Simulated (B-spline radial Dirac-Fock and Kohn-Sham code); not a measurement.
## Md⁷⁸⁺: scattering cross sections and density moments

System: Md⁷⁸⁺, [Ar] 3d5.

The computed values come from a B-spline atomic structure program: configuration-average Dirac-Fock orbitals.

```
Sum of ⟨r⟩                          : 1.979 bohr
Sum of ⟨r²⟩                         : 0.2462 bohr²
Sum of ⟨1/r⟩                        : 698.49 per bohr
Langevin diamagnetic susceptibility : -0.195 × 10⁻⁶ cm³/mol
Lamb shielding (α²/3)Σ⟨1/r⟩         : 12400 ppm
```

Coherent scattering is the Thomson cross section weighted by f₀², without anomalous dispersion; incoherent scattering is Klein-Nishina weighted by S. The Lamb formula is the non-relativistic shielding expression. Electron correlation is left out. A dash stands where the photon energy is too low for the impulse approximation behind that column.

| hν (keV) | coherent (b) | incoherent (b) | incoherent per electron (b) |
| --- | --- | --- | --- |
| 2 | 351.2 | – | – |
| 5 | 347.4 | – | – |
| 8.0478 | 340.5 | – | – |
| 10 | 334.6 | – | – |
| 17.4793 | 303.4 | – | – |
| 20 | 290.7 | – | – |
| 50 | 149.3 | – | – |
| 100 | 62.48 | 6.092 | 0.265 |
